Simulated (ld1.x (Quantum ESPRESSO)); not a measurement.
Pseudopotential generation for Sb: PAW, LDA (PZ), scalar-relativistic.

* Element: antimony (Sb)
* Generator: ld1.x (Quantum ESPRESSO) 7.5
* Type: PAW
* Functional: LDA (PZ)
* Relativity: scalar-relativistic
* Frozen core: [Kr]
* Valence charge: 15
* Reference configuration: 4d10 5s2 5p1.5 (charge +1.5)
* Partial waves: 5s (bound): rcut 1.45, rcutus 2.00 bohr; 5s channel at 2.6 Ry: rcut 1.45, rcutus 2.00 bohr; 5p (bound): rcut 1.35, rcutus 1.85 bohr; 5p channel at -0.4 Ry: rcut 1.35, rcutus 1.85 bohr; 4d (bound): rcut 1.05, rcutus 1.30 bohr; 4d channel at -2.95 Ry: rcut 1.05, rcutus 1.30 bohr
* Local potential: all-electron potential smoothed inside 1.60 bohr (lloc = -1)
* Core correction: Bessel-smoothed model core inside 0.95 bohr
* Augmentation charge: PSQ, radius 0.75 bohr

(1) Is a potential produced?

Answers

(1) No. ld1.x (Quantum ESPRESSO) 7.5 stopped with "new_paw_hamiltonian: negative rho": the spherical valence density built from the smooth waves and the augmentation charge turned negative at some radius.

Time and hardware: the calculation behind this lasted 0.17 s of wall time on one thread (processor not recorded).
